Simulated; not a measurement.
HBF, charge +1, singlet, geometry from GFN2-xTB (a state made from the parent by changing its charge); the program with CCSD(T)/def2-SVPD.

The program was given this input:
Input:
```yaml
crystal:
  periodic: [false, false, false]
  atoms:
    - {symbol: B, position_ang: [-0.00000000, -0.00000000, -0.64034444]}
    - {symbol: F, position_ang: [0.00000000, 0.00000000, 0.55728829]}
    - {symbol: H, position_ang: [-0.00000000, -0.00000000, -1.81387242]}
basis:
  gaussian:
    orbitals: def2-SVPD
total_charge: 1
magnetization: {spin_polarized: false}
correlation: {method: ccsd_t}
```

What the program printed (banner, timings and long lists left out):

```
Functional definition: HF
499 factors; integrals over basis functions are off by at most 1.4e-3 eV
mean field evaluation 1: about -3376.4790 eV, gradient 6.0e1 eV
mean field evaluation 2: about -3376.4815 eV, gradient 6.0e1 eV
mean field evaluation 4: about -3382.5446 eV, gradient 2.2e0 eV
mean field evaluation 8: about -3382.5635 eV, gradient 3.4e-4 eV
mean field evaluation 16: about -3382.5632 eV, gradient 2.8e-1 eV
mean field -3382.56353231 eV, -124.3069170285 hartree, gradient 1.6e-6 eV, S^2 0.000000; 0 other end points of the search recorded, 0 dependent functions left out
2 core orbitals not correlated
reference -3382.56353231 eV, -124.3069170285 hartree; 5, 5 occupied and 44, 44 virtual orbitals, 499 factors
second order -6.88464372 eV of doubles, -0.00000000 eV of singles
cycle   1  -6.90923012 eV  change   -2.5e-2 eV  update   7.7e-2
cycle   2  -7.11311188 eV  change   -2.0e-1 eV  update   2.2e-2
cycle   3  -7.17101977 eV  change   -5.8e-2 eV  update   1.3e-2
cycle   4  -7.16551720 eV  change    5.5e-3 eV  update   2.4e-3
cycle   5  -7.16466226 eV  change    8.5e-4 eV  update   8.1e-4
cycle   6  -7.16501223 eV  change   -3.5e-4 eV  update   1.8e-4
cycle   7  -7.16494642 eV  change    6.6e-5 eV  update   4.0e-5
cycle   8  -7.16492807 eV  change    1.8e-5 eV  update   1.1e-5
cycle   9  -7.16493116 eV  change   -3.1e-6 eV  update   3.4e-6
perturbative correction -0.16393898 eV, -0.0060246464 hartree
Total energy: -3389.89240245 eV, -124.5762480386 hartree
```
